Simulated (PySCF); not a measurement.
Species: C3H6FNO2.
Geometry (PBE0-D3(BJ)/def2-SVP, Å), atoms numbered from 1 in this order:
```xyz
13
C3H6FNO2 angstrom
C     -2.0976   -0.1945    0.0173
O     -0.7641   -0.1150   -0.4296
C      0.1340    0.2778    0.5174
F      0.3459   -0.7505    1.4169
C      1.4495    0.6239   -0.1830
N      2.0729   -0.4459   -0.7186
O      1.8469    1.7663   -0.2398
H     -2.2109   -0.9489    0.8126
H     -2.4486    0.7825    0.3957
H     -2.7128   -0.4839   -0.8441
H     -0.2047    1.1582    1.0936
H      2.9401   -0.3092   -1.2200
H      1.6839   -1.3736   -0.6289
```

Level of theory: core-valence-separated Tamm–Dancoff BHandHLYP/aug-pcX-1 (pcseg-1 on H) in PySCF, non-relativistic, gas phase, PBE0-D3(BJ)/def2-SVP geometry. BHandHLYP without relativity tends to put these K edges a few eV too low, so spacings mean more than positions.

The lowest roots of each edge with f over 0.003 (five at most, numbered afresh; weaker and dark ones are left out), with transition dipoles (au) in the frame of the coordinates:

```
root  edge  E (eV)       f       μx       μy       μz
   1     C  284.76  0.0824  -0.0548   0.0144  -0.0927
   2     C  286.74  0.0425  -0.0762   0.0042   0.0154
   3     C  287.66  0.0357   0.0098   0.0584   0.0396
   4     C  287.89  0.0364  -0.0070   0.0388  -0.0601
   5     C  288.12  0.0501   0.0221  -0.0519   0.0625
   6     N  399.84  0.0227   0.0246  -0.0059   0.0410
   7     N  400.35  0.0106   0.0170  -0.0236  -0.0152
   8     N  401.25  0.0362  -0.0435  -0.0372   0.0201
   9     N  402.73  0.0071  -0.0105   0.0039  -0.0243
  10     O  529.36  0.0434   0.0301  -0.0078   0.0488
  11     O  533.84  0.0037   0.0098  -0.0102  -0.0090
  12     O  534.01  0.0099   0.0088  -0.0158  -0.0208
  13     O  534.58  0.0202  -0.0333  -0.0205   0.0034
  14     O  534.73  0.0105   0.0260   0.0011  -0.0111
```

**Question.** Molecules are fixed in this frame and the field points along x. What effective strengths 3 f cos²θ do the roots have (θ between field and μ)?

**Answer.** root 1 (C5): 0.063, root 2 (C1): 0.122, root 3 (C1): 0.002, root 4 (C1): 0.001, root 5 (C3): 0.010, root 6 (N6): 0.018, root 7 (N6): 0.009, root 8 (N6): 0.056, root 9 (N6): 0.003, root 10 (O7): 0.035, root 11 (O7): 0.004, root 12 (O2): 0.003, root 13 (O2): 0.044, root 14 (O2): 0.027. Root 2 is the strongest. Averaged over all orientations cos²θ is 1/3, which gives f back.

One conformer stands for the species.

Time and hardware: the PySCF run behind this (13 atoms in its input) needed 51 s (wall time) on one thread of Arm Neoverse N1, with a peak memory of 1 GiB. The host was shared with other jobs, which can slow a run.
